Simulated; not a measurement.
Calculated with an electronic-structure code (gas phase, PBE0-D4/def2-TZVP geometries, no zero-point term in ΔE). CBS: MP2 limit from def2 TZ/QZ plus the TZ coupled-cluster correction, frozen cores. DFT in def2-TZVPP. B3LYP here is the variant with VWN-RPA as its local correlation; programs differ in this. def2 core potentials past Kr. For Ge, W outer-core shells are correlated without core-valence functions, which leaves a few kJ/mol of doubt a bond. Scalar relativity is left out up to krypton. Each species was taken in one conformer, which may not be the lowest.

`C[O][W](=[O])(=[O])[F]` + `C[N](C)[Ge][N](C)C` → `C[O][W](=[O])(=[O])[N](C)C` + `C[N](C)[Ge][F]`  (redistribution)

(1) Is it downhill or uphill in electronic energy at CCSD(T)/CBS, and by how much? (Estimate.)

(2) What do these levels give: r2SCANh-D4, BHLYP-D4, CAM-B3LYP-D4, ωB97M-V, revPBE, PBE0, B3LYP, r2SCANh, r2SCAN0, CAM-B3LYP, CCSD(T)/def2-TZVPP, SCS-MP2/def2-QZVPP? (Best estimate.)

Largest T1 diagnostic among the species: 0.022, so the coupled-cluster value is less sure than usual.

Answers

(1) The calculation gave: Downhill: ΔE = -10.7 kcal/mol.

(2) The program gave: r2SCANh-D4 -9.1, BHLYP-D4 -11.0, CAM-B3LYP-D4 -10.1, ωB97M-V -9.7, revPBE -9.7, PBE0 -9.6, B3LYP -10.9, r2SCANh -9.2, r2SCAN0 -9.5, CAM-B3LYP -10.5, CCSD(T)/def2-TZVPP -10.5, SCS-MP2/def2-QZVPP -10.8 kcal/mol.

In def2-TZVPP, CCSD(T) changes the Hartree–Fock value by +0.9 kcal/mol (the triples alone add +0.1 kcal/mol) and MP2 changes it by +0.8 kcal/mol. Leaving LDA and LC-ωPBE aside and taking each functional with its dispersion term where it has one, the values, not all of them listed here, spread over 3.1 kcal/mol, from BHLYP-D4 to revPBE-D4. LDA lies +1.0 kcal/mol from PBE without D4.

Wall-clock times of runs on species here (9 to 19 atoms): revPBE-D4/def2-TZVPP single point (4 runs), 1.9 to 3.8 s each on 2 to 4 threads, plus one NVIDIA H100 GPU for 2 of the runs; PBE0-D4/def2-TZVP vibrational analysis (2 runs), 1.9 to 2.2 min each on 4 threads. They ran on various AMD EPYC, Arm Neoverse and Intel Xeon processors. The hosts and some GPUs were shared with other jobs. The program was a development build.
